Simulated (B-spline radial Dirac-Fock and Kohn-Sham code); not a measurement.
Model: Dirac-Fock orbitals of the configuration average with a finite nucleus. Program: a radial atomic solver.

**Question.** This computed X-ray form factor belongs to an atom or ion in its tabulated ground configuration. Which?

```
sin θ/λ (Å⁻¹)      f₀
         0.35  18.707
          0.4  18.618
         0.45  18.519
          0.6  18.158
          0.7  17.868
          1.2  15.957
            2  12.241
          3.5   7.301
            6   4.585
```

**Answer.** Hg⁶¹⁺, with 19 electrons in [Ar] 3d1. f₀ tends to the number of electrons as s goes to zero, which the first rows give only roughly, and the rate of fall reflects the nuclear charge, 80.

**Question.** This computed X-ray form factor belongs to an atom or ion in its tabulated ground configuration. Which?

```
sin θ/λ (Å⁻¹)     f₀
          0.1  8.996
         0.15  8.991
         0.35  8.950
          0.5  8.899
          1.1  8.526
          1.4  8.249
          1.6  8.037
          1.8  7.806
            5  3.656
```

**Answer.** Dy⁵⁷⁺, with 9 electrons in [He] 2s2 2p5. f₀ tends to the number of electrons as s goes to zero, which the first rows give only roughly, and the rate of fall reflects the nuclear charge, 66.

**Question.** This computed X-ray form factor belongs to an atom or ion in its tabulated ground configuration. Which?

```tsv
sin θ/λ (Å⁻¹)	f₀
0.07	24.984
0.13	24.943
0.17	24.903
0.33	24.637
0.42	24.416
1.61	18.064
2.02	15.322
3.97	6.992
4.98	5.534
```

**Answer.** Po⁵⁹⁺, with 25 electrons in [Ar] 3d7. f₀ tends to the number of electrons as s goes to zero, which the first rows give only roughly, and the rate of fall reflects the nuclear charge, 84.

**Question.** This computed X-ray form factor belongs to an atom or ion in its tabulated ground configuration. Which?

```
sin θ/λ (Å⁻¹)     f₀
         0.05  7.000
          0.3  6.984
          0.4  6.972
          0.5  6.957
          0.6  6.938
          0.9  6.862
          1.6  6.577
            5  4.119
            6  3.432
```

**Answer.** Pb⁷⁵⁺, with 7 electrons in [He] 2s2 2p3. f₀ tends to the number of electrons as s goes to zero, which the first rows give only roughly, and the rate of fall reflects the nuclear charge, 82.
